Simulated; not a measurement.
Geometry optimisation, DFT PBE, scalar-relativistic, plane waves, PAW.

The input (input.yaml):

```yaml
crystal:
  lattice:
    - [7.573114, 0.0, 0.0]
    - [3.786557, 6.558509, 0.0]
    - [0.0, 0.0, 17.036426]
  atoms:
    - { symbol: H, position: [0.1111111, 0.1111111, 0.0586978] }
    - { symbol: H, position: [0.4444444, 0.1111111, 0.0586978] }
    - { symbol: H, position: [0.7777778, 0.1111111, 0.0586978] }
    - { symbol: H, position: [0.1111111, 0.4444444, 0.0586978] }
    - { symbol: H, position: [0.4444444, 0.4444444, 0.0586978] }
    - { symbol: H, position: [0.7777778, 0.4444444, 0.0586978] }
    - { symbol: H, position: [0.1111111, 0.7777778, 0.0586978] }
    - { symbol: H, position: [0.4444444, 0.7777778, 0.0586978] }
    - { symbol: H, position: [0.7777778, 0.7777778, 0.0586978] }
    - { symbol: C, position: [0.1111111, 0.1111111, 0.1232653] }
    - { symbol: C, position: [0.4444444, 0.1111111, 0.1232653] }
    - { symbol: C, position: [0.7777778, 0.1111111, 0.1232653] }
    - { symbol: C, position: [0.1111111, 0.4444444, 0.1232653] }
    - { symbol: C, position: [0.4444444, 0.4444444, 0.1232653] }
    - { symbol: C, position: [0.7777778, 0.4444444, 0.1232653] }
    - { symbol: C, position: [0.1111111, 0.7777778, 0.1232653] }
    - { symbol: C, position: [0.4444444, 0.7777778, 0.1232653] }
    - { symbol: C, position: [0.7777778, 0.7777778, 0.1232653] }
    - { symbol: C, position: [-0.1111111, 0.2222222, 0.1535114] }
    - { symbol: C, position: [0.2222222, 0.2222222, 0.1535114] }
    - { symbol: C, position: [0.5555556, 0.2222222, 0.1535114] }
    - { symbol: C, position: [-0.1111111, 0.5555556, 0.1535114] }
    - { symbol: C, position: [0.2222222, 0.5555556, 0.1535114] }
    - { symbol: C, position: [0.5555556, 0.5555556, 0.1535114] }
    - { symbol: C, position: [-0.1111111, 0.8888889, 0.1535114] }
    - { symbol: C, position: [0.2222222, 0.8888889, 0.1535114] }
    - { symbol: C, position: [0.5555556, 0.8888889, 0.1535114] }
    - { symbol: C, position: [-0.1111111, 0.2222222, 0.2442496] }
    - { symbol: C, position: [0.2222222, 0.2222222, 0.2442496] }
    - { symbol: C, position: [0.5555556, 0.2222222, 0.2442496] }
    - { symbol: C, position: [-0.1111111, 0.5555556, 0.2442496] }
    - { symbol: C, position: [0.2222222, 0.5555556, 0.2442496] }
    - { symbol: C, position: [0.5555556, 0.5555556, 0.2442496] }
    - { symbol: C, position: [-0.1111111, 0.8888889, 0.2442496] }
    - { symbol: C, position: [0.2222222, 0.8888889, 0.2442496] }
    - { symbol: C, position: [0.5555556, 0.8888889, 0.2442496] }
    - { symbol: C, position: [0.0, 0.0, 0.2744957] }
    - { symbol: C, position: [0.3333333, 0.0, 0.2744957] }
    - { symbol: C, position: [0.6666667, 0.0, 0.2744957] }
    - { symbol: C, position: [0.0, 0.3333333, 0.2744957] }
    - { symbol: C, position: [0.3333333, 0.3333333, 0.2744957] }
    - { symbol: C, position: [0.6666667, 0.3333333, 0.2744957] }
    - { symbol: C, position: [0.0, 0.6666667, 0.2744957] }
    - { symbol: C, position: [0.3333333, 0.6666667, 0.2744957] }
    - { symbol: C, position: [0.6666667, 0.6666667, 0.2744957] }
    - { symbol: F, position: [0.3333333, 0.0, 0.3543247] }
    - { symbol: F, position: [0.6666667, 0.0, 0.3543247] }
    - { symbol: F, position: [0.0, 0.3333333, 0.3543247] }
    - { symbol: F, position: [0.3333333, 0.3333333, 0.3543247] }
    - { symbol: F, position: [0.6666667, 0.3333333, 0.3543247] }
    - { symbol: F, position: [0.0, 0.6666667, 0.3543247] }
    - { symbol: F, position: [0.3333333, 0.6666667, 0.3543247] }
    - { symbol: F, position: [0.6666667, 0.6666667, 0.3543247] }
    - { symbol: Si, position: [0.0118049, 0.210946, 0.4400234], spin: 1.0 }
    - { symbol: F, position: [0.1011325, 0.315369, 0.496021] }
    - { symbol: F, position: [-0.0775228, 0.1065231, 0.496021] }
magnetization:
  spin_polarized: true
basis:
  ecutwfc: 420.0
kpoints:
  mp_grid: { grid: [2, 2, 1] }
hamiltonian:
  xc: pbe
  pseudopotentials: { kind: paw, paw: { folder: soft_1 } }
scf:
  occupations: { method: gaussian, width: 0.02 }
  lower_state_search: "off"
relax:
  f_tol: 0.03
  max_steps: 60
  adjacent_minimum: "off"
  constraints:
    - { sites: [0, 1, 2, 3, 4, 5, 6, 7, 8, 9, 10, 11, 12, 13, 14, 15, 16, 17, 18, 19, 20, 21, 22, 23, 24, 25, 26] }
```

Command:

```bash
$ dft run input.yaml --threads 4 --pin off --max-ram 10240MiB --backend cpu --events-out ev --progress --plain --runs-dir out
```

**Question.** Where does it end, and by what steps?

**Answer.** The forces met the threshold. The force dipped under the threshold on the way, but the program's further checks kept it going. Limits of this set-up: thin slab, slab without dipole correction, no dispersion correction for a molecule that may bind weakly, a typed lattice constant that wasn't relaxed here. After 24 steps the energy has fallen by 3.075 eV; F56 moved furthest, 2.46 Å. Parted: F48–Si54 (1.71 → 4.07 Å).

| step | energy less start (eV) | largest force component (eV/Å) | accepted |
| --- | --- | --- | --- |
| 0 | 0.0000 | 5.132 | yes |
| 1 | -1.0043 | 3.314 | yes |
| 2 | -1.7243 | 1.897 | yes |
| 3 | -2.1430 | 1.867 | yes |
| 4 | -2.4766 | 1.494 | yes |
| 5 | -2.7274 | 0.806 | yes |
| 6 | -2.8575 | 0.549 | yes |
| 7 | -2.9363 | 0.436 | yes |
| 8 | -2.9865 | 0.210 | yes |
| 9 | -3.0168 | 0.250 | yes |
| 10 | -3.0314 | 0.240 | yes |
| 11 | -3.0467 | 0.073 | yes |
| 12 | -3.0535 | 0.301 | yes |
| 13 | -3.0615 | 0.155 | yes |
| 14 | -3.0684 | 0.102 | yes |
| 15 | -3.0702 | 0.308 | yes |
| 16 | -3.0727 | 0.117 | yes |
| 17 | -3.0739 | 0.043 | yes |
| 18 | -3.0741 | 0.013 | yes |
| 19 | -3.0743 | 0.020 | yes |
| 20 | -3.0744 | 0.028 | yes |
| 21 | -3.0746 | 0.066 | yes |
| 22 | -3.0747 | 0.047 | yes |
| 23 | -3.0750 | 0.006 | yes |
| 24 | -3.0750 | 0.006 | yes |

```xyz
56
Lattice="7.5731 0.0000 0.0000 3.7866 6.5585 0.0000 0.0000 0.0000 17.0364" Properties=species:S:1:pos:R:3
H 1.262 0.729 1.000
H 3.787 0.729 1.000
H 6.311 0.729 1.000
H 2.524 2.915 1.000
H 5.049 2.915 1.000
H 7.573 2.915 1.000
H 3.787 5.101 1.000
H 6.311 5.101 1.000
H 8.835 5.101 1.000
C 1.262 0.729 2.100
C 3.787 0.729 2.100
C 6.311 0.729 2.100
C 2.524 2.915 2.100
C 5.049 2.915 2.100
C 7.573 2.915 2.100
C 3.787 5.101 2.100
C 6.311 5.101 2.100
C 8.835 5.101 2.100
C 0.000 1.457 2.615
C 2.524 1.457 2.615
C 5.049 1.457 2.615
C 1.262 3.644 2.615
C 3.787 3.644 2.615
C 6.311 3.644 2.615
C 2.524 5.830 2.615
C 5.049 5.830 2.615
C 7.573 5.830 2.615
C 0.000 1.448 4.173
C 2.523 1.457 4.169
C 5.050 1.457 4.169
C 1.263 3.643 4.176
C 3.787 3.645 4.169
C 6.310 3.643 4.176
C 2.533 5.835 4.173
C 5.041 5.835 4.173
C 7.573 5.831 4.176
C 0.000 0.000 4.555
C 2.518 0.001 4.673
C 5.056 0.001 4.673
C 1.260 2.180 4.673
C 3.787 2.186 4.671
C 6.313 2.180 4.673
C 2.529 4.378 4.674
C 5.044 4.378 4.673
C 7.573 4.372 4.676
F 2.487 0.002 6.051
F 5.087 0.002 6.051
F 1.245 2.153 6.051
F 3.787 2.186 6.047
F 6.328 2.153 6.051
F 2.545 4.404 6.051
F 5.028 4.404 6.051
F 7.573 4.372 6.053
Si 0.011 0.327 9.475
F 1.152 0.937 10.466
F -1.106 -0.091 10.586
```

Whether the end is a true minimum wasn't checked by a vibrational analysis.

Run time: 10 min on 4 threads of Arm Neoverse V1, with other jobs on the host, peak memory 3.2 GiB.
